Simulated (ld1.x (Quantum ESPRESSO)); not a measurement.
## Pu: excitation energies, all-electron against TM semilocal

* Element: plutonium (Pu)
* Generator: ld1.x (Quantum ESPRESSO) 7.5
* Type: norm-conserving Troullier–Martins (semilocal form)
* Functional: PW91
* Relativity: scalar-relativistic
* Frozen core: [Xe] 4f14 5d10
* Valence charge: 16
* Reference configuration: 5f6 6s2 6p6 6d0.5 7s1.5 7p0
* Partial waves: 6p (bound): rc 2.10 bohr; 6d (bound): rc 3.15 bohr; 5f (bound): rc 1.10 bohr; 6s (bound): rc 1.85 bohr
* Local potential: the s channel
* Core correction: Bessel-smoothed model core inside 0.70 bohr

Occupied shells without a wave of their own: 7s. They enter only through the test configuration that unscreens the potential, and ld1.x also counts them in the model core charge.

Energies are relative to the spin-unpolarised reference configuration 5f6 6s2 6p6 6d0.5 7s1.5 7p0; without spin polarisation the order of configurations can differ from experiment. Not all tests gave a result: 1 of 7 tests not solved or not reliable. Left out of the table: 5f6 6s2 6p6 6d0 7s1 7p1 (pseudo-atom not self-consistent, printed error -1228 eV).

ld1.x takes every shell without a wave as core, so the model core holds the 7s electrons as well and exchange and correlation see them twice. This cancels in the reference configuration, but the file is broken for other ones, and its errors say nothing about a proper core correction.

```tsv
valence configuration	charge	ΔE all-electron (eV)	error AE − PS (meV)
5f6 6s2 6p6 6d0 7s2 7p0	0	-1.274	+123
5f6 6s2 6p6 6d0 7s1 7p0	+1	5.094	-265
5f6 6s2 6p6 6d0 7s0 7p0	+2	16.857	-1041
5f6 6s2 6p5 6d0 7s2 7p0	+1	25.659	+127
5f5 6s2 6p6 6d0 7s0 7p0	+3	38.592	-1488
5f6 6s1 6p6 6d0 7s2 7p0	+1	52.872	+170
```

The run behind this took 3.6 s of wall time on one thread (processor not recorded).
